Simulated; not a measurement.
```xyz
10

C    -1.493   -0.605   -1.008
C    -0.799   -0.335    0.090
As   -0.053    1.431    0.387
As    2.310    0.827    0.599
H    -1.894   -1.596   -1.197
H    -1.687    0.151   -1.763
H    -0.615   -1.107    0.831
H    -0.223    1.418    1.902
H     2.398    0.431   -0.868
H     2.055   -0.614    1.028
```

The species carries charge 0 and has multiplicity 1.

Q: List the CAM-B3LYP/def2-TZVPP orbital energies in eV (the Gaussian-basis code of the program). (Best estimate.)

A: Computed: Occupied: -11590.02, -11589.93, -1466.73, -1466.66, -1311.34, -1311.33, -1311.30, -1311.27, -1311.27, -1311.23, -279.26, -279.07, -192.18, -192.12, -139.40, -139.38, -139.32, -139.31, -139.25, -139.19, -46.64, -46.62, -46.56, -46.54, -46.52, -46.50, -46.47, -46.45, -46.43, -46.39, -23.45, -20.29, -18.31, -16.86, -14.65, -13.12, -11.90, -11.10, -10.64, -9.67, -8.87, -8.10. Lowest empty: 0.26, 1.22, 1.44, 1.50, 1.92, 2.89, 3.22, 3.53.
